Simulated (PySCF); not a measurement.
C3H9As, charge +1, doublet, at a GFN2-xTB geometry (a state made from the parent by changing its charge; the spin is typed, not shown lowest), atoms displaced at random by about 0.03 Å a coordinate; PySCF with PBE0/STO-3G, gradient.

Here is a job for PySCF.
```python
from pyscf import gto, scf, dft

mol = gto.M(
    atom='''
C    -0.36165604    1.79623423   -0.10783922
As   -0.08009219   -0.07189280    0.28200806
C     1.79397895   -0.44758686   -0.17182564
C    -1.22225798   -1.12999982   -0.79999120
H    -0.14419447    1.97910748   -1.21222484
H     0.30656695    2.46188445    0.41604819
H    -1.39676168    2.11220058    0.06081854
H     1.91441894   -0.27268850   -1.16591495
H     2.01917551   -1.51051839    0.07364400
H     2.48830126    0.11460838    0.44038108
H    -1.04912626   -0.91848612   -1.79593427
H    -1.07577525   -2.21655009   -0.54786665
H    -2.24339814   -0.94838426   -0.52850118
''',
    basis='sto-3g',
    charge=1,
    spin=1,
    verbose=4,
)

mf = dft.UKS(mol)
mf.xc = 'pbe0'
mf.kernel()
g = mf.nuc_grad_method()
g.grid_response = True
grad = g.kernel()
```

What the program printed (banner, timings and long lists left out):

```
PySCF version 2.14.0

[INPUT] verbose = 4
[INPUT] num. atoms = 13
[INPUT] num. electrons = 59
[INPUT] charge = 1
[INPUT] spin (= nelec alpha-beta = 2S) = 1
[INPUT] symmetry False subgroup None
[INPUT] Mole.unit = angstrom
[INPUT] Symbol           X                Y                Z      unit          X                Y                Z       unit  Magmom
[INPUT]  1 C     -0.361656040000   1.796234230000  -0.107839220000 AA   -0.683430866895   3.394390750269  -0.203786591287 Bohr   0.0
[INPUT]  2 As    -0.080092190000  -0.071892800000   0.282008060000 AA   -0.151352303817  -0.135857702328   0.532917998320 Bohr   0.0
[INPUT]  3 C      1.793978950000  -0.447586860000  -0.171825640000 AA    3.390128888735  -0.845816582354  -0.324703400778 Bohr   0.0
[INPUT]  4 C     -1.222257980000  -1.129999820000  -0.799991200000 AA   -2.309732835764  -2.135390180608  -1.511764270062 Bohr   0.0
[INPUT]  5 H     -0.144194470000   1.979107480000  -1.212224840000 AA   -0.272488056977   3.739971108278  -2.290772948995 Bohr   0.0
[INPUT]  6 H      0.306566950000   2.461884450000   0.416048190000 AA    0.579327574343   4.652287360825   0.786217133721 Bohr   0.0
[INPUT]  7 H     -1.396761680000   2.112200580000   0.060818540000 AA   -2.639497036487   3.991480616347   0.114930383896 Bohr   0.0
[INPUT]  8 H      1.914418940000  -0.272688500000  -1.165914950000 AA    3.617727484280  -0.515306582318  -2.203259940036 Bohr   0.0
[INPUT]  9 H      2.019175510000  -1.510518390000   0.073644000000 AA    3.815688711329  -2.854466063219   0.139166990717 Bohr   0.0
[INPUT] 10 H      2.488301260000   0.114608380000   0.440381080000 AA    4.702207896810   0.216578449780   0.832199631640 Bohr   0.0
[INPUT] 11 H     -1.049126260000  -0.918486120000  -1.795934270000 AA   -1.982561301489  -1.735687216014  -3.393823908021 Bohr   0.0
[INPUT] 12 H     -1.075775250000  -2.216550090000  -0.547866650000 AA   -2.032920594086  -4.188672611480  -1.035317921283 Bohr   0.0
[INPUT] 13 H     -2.243398140000  -0.948384260000  -0.528501180000 AA   -4.239408072959  -1.792186512248  -0.998722486709 Bohr   0.0

nuclear repulsion = 292.420913904341
number of shells = 26
number of NR pGTOs = 126
number of NR cGTOs = 42
basis = sto-3g
ecp = {}

******** <class 'pyscf.dft.uks.UKS'> ********
method = UKS
initial guess = minao
damping factor = 0
level_shift factor = 0
DIIS = <class 'pyscf.scf.diis.CDIIS'>
diis_start_cycle = 1
diis_space = 8
diis_damp = 0
SCF conv_tol = 1e-09
SCF conv_tol_grad = None
SCF max_cycles = 50
direct_scf = True
direct_scf_tol = 1e-13
number electrons alpha = 30  beta = 29
XC library pyscf.dft.libxc version 7.1.2
    S. Lehtola, C. Steigemann, M. J. T. Oliveira, and M. A. L. Marques,  SoftwareX 7, 1–5 (2018)
XC functionals = pbe0
    C. Adamo and V. Barone,  J. Chem. Phys. 110, 6158 (1999)
    M. Ernzerhof and G. E. Scuseria,  J. Chem. Phys. 110, 5029 (1999)
radial grids:
    Treutler-Ahlrichs [JCP 102, 346 (1995); DOI:10.1063/1.469408] (M4) radial grids

becke partition: Becke, JCP 88, 2547 (1988); DOI:10.1063/1.454033
pruning grids: <function nwchem_prune>
grids dens level: 3
symmetrized grids: False
atomic radii adjust function: <function treutler_atomic_radii_adjust>
small_rho_cutoff = 0
Set gradient conv threshold to 3.16228e-05
tot grids = 151056
init E= -2325.93333942441

cycle= 1 E= -2328.3028154074  delta_E= -2.37  |g|= 0.242  |ddm|= 2.89
cycle= 2 E= -2328.34368266214  delta_E= -0.0409  |g|= 0.104  |ddm|= 0.639
cycle= 3 E= -2328.35435783878  delta_E= -0.0107  |g|= 0.0153  |ddm|= 0.226
cycle= 4 E= -2328.35453093847  delta_E= -0.000173  |g|= 0.0083  |ddm|= 0.0346
cycle= 5 E= -2328.35458243874  delta_E= -5.15e-05  |g|= 0.00104  |ddm|= 0.0134
cycle= 6 E= -2328.35458445962  delta_E= -2.02e-06  |g|= 0.000596  |ddm|= 0.00405
cycle= 7 E= -2328.35458477284  delta_E= -3.13e-07  |g|= 0.000148  |ddm|= 0.00121
cycle= 8 E= -2328.35458480918  delta_E= -3.63e-08  |g|= 2.16e-05  |ddm|= 0.000543
cycle= 9 E= -2328.35458481008  delta_E= -9.02e-10  |g|= 7e-06  |ddm|= 7.43e-05
Extra cycle  E= -2328.35458481012  delta_E= -3.82e-11  |g|= 5.01e-06  |ddm|= 1.76e-05
converged SCF energy = -2328.35458481012  <S^2> = 0.75087034  2S+1 = 2.0008702

******** <class 'pyscf.grad.uks.Gradients'> for <class 'pyscf.dft.uks.UKS'> ********
unit = Eh/Bohr
grid_response = True
--------------- UKS gradients ---------------
         x                y                z
0 C     0.0052840198     0.0004428488     0.0393065932
1 As    -0.0259052937    -0.0173836087     0.0078829417
2 C     0.0257865269     0.0423493480    -0.0918511686
3 C    -0.0011187820     0.0446302193    -0.0730656192
4 H     0.0057127848     0.0106566564    -0.0240248306
5 H    -0.0098851110    -0.0037513385    -0.0152072354
6 H     0.0017166782     0.0024786002    -0.0037729082
7 H    -0.0122780833    -0.0151462541     0.0802155329
8 H     0.0061814052    -0.0096849677     0.0091758608
9 H    -0.0026067345    -0.0153951016    -0.0030440261
10 H    -0.0095603760    -0.0086838178     0.0616584428
11 H    -0.0046093147    -0.0196812229     0.0126102148
12 H     0.0212822802    -0.0108313614     0.0001162018
----------------------------------------------
```
